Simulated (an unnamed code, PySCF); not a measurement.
Pulling on the O2–H6 bond in GeH4O (SMILES [OH][GeH3]) (multiplicity 1 held, fragments rigid). Energies count from the point at 0.962 Å.
Geometry at that point (charge 0, multiplicity 1):
```
atom    x (Å)    y (Å)    z (Å)
----  -------  -------  -------
Ge    -0.3290   0.0681   0.0733
O      1.3571  -0.3572  -0.3717
H     -0.5445  -0.1551   1.5839
H     -1.1863  -0.8852  -0.7652
H     -0.6085   1.5428  -0.2811
H      2.0121   0.1748   0.0902
```

Restricted levels (R-, RO-) in cc, def2 and unpolarised 6-31G sets keep to the state of the molecule at rest. U- levels take the lowest unrestricted solution at each point, which mixes spins at long bonds. Active spaces are followed from a long bond inwards. Levels need not reach the same state.

Cores are frozen in the correlated methods. Filled d and f shells under p-block atoms count as core. Rows in LANL2DZ carry no dispersion term and start afresh at each structure. LANL2DZ brings its own core potentials from Na on.

Codes used: unnamed code (Gaussian orbitals); PySCF for LANL2DZ rows. Values without a source in brackets are computed.

```tsv
level	energy at R = 3.078 Å (eV)
R-PBE/cc-pVTZ	6.381
U-PBE/cc-pVTZ	5.088
R-B3LYP/LANL2DZ	6.848
U-wB97X-V/cc-pVTZ	5.182
R-MP2/cc-pVTZ	6.199
R-SCS-MP2/cc-pVTZ	___
U-CCSD/cc-pVTZ	5.191
R-CCSD(T)/cc-pVTZ	4.889
CASSCF(4,3)/cc-pVTZ	___
```

At so long a bond, coupled cluster on a closed-shell reference breaks down and the perturbative triples pull the curve down, so the R-CCSD(T) value, below U-CCSD here, reflects a failure of the method and is not the bond's true energy.

Question: What belongs in the gaps?

Answer: 
- R-SCS-MP2/cc-pVTZ, energy at R = 3.078 Å (eV): 5.753
- CASSCF(4,3)/cc-pVTZ, energy at R = 3.078 Å (eV): 4.443

Doubts at one or more of the structures used: a restricted determinant that unrestricted orbitals would lower (R-PBE/cc-pVTZ, R-B3LYP/LANL2DZ, R-MP2/cc-pVTZ, R-SCS-MP2/cc-pVTZ, R-CCSD(T)/cc-pVTZ); a spin-contaminated determinant (U-PBE/cc-pVTZ, U-wB97X-V/cc-pVTZ, U-CCSD/cc-pVTZ); other coupled-cluster roots lie near (R-CCSD(T)/cc-pVTZ); active orbitals that take no part (CASSCF(4,3)/cc-pVTZ).

The unnamed code is a first-principles code.
